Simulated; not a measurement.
Basis-set extrapolation for `F[SiH2]NC[SiH3]` (PBE0-D4/def2-TZVP geometry, frozen core, the Gaussian-basis code of the program). Multiplicity 1, RHF reference.

```
                      def2-TZVPP   def2-QZVPP
                 HF  -774.468233  -774.496505
    MP2 correlation    -0.888476    -0.958057
CCSD(T) correlation    -0.973445      not run
```

Energies in hartree. Use E(X) = E(∞) + A·exp(−7.88·√X) for Hartree–Fock and E(X) = E(∞) + B·X^(−2.97) for correlation, with X = 3 and 4, and add CCSD(T) minus MP2 of the smaller set to the MP2 limit.

Question: What is the CCSD(T) energy at the basis-set limit?

Answer: HF limit: -774.496505 + (-0.028272) × 0.13774 = -774.50040. MP2 limit: -0.958057 + (-0.069581) × 0.74074 = -1.00960. Higher-order term: -0.973445 − (-0.888476) = -0.08497. Total: -775.59497 hartree, 402.5 kJ/mol below CCSD(T)/def2-TZVPP.

Wall-clock times of runs on this molecule (13 atoms): PBE0-D4/def2-TZVPP single point, 2.2 s; CCSD(T)/def2-TZVPP single point, 86 s. They ran on 4 threads of Intel Xeon 6975P-C. The hosts were shared, and the program was a development build.
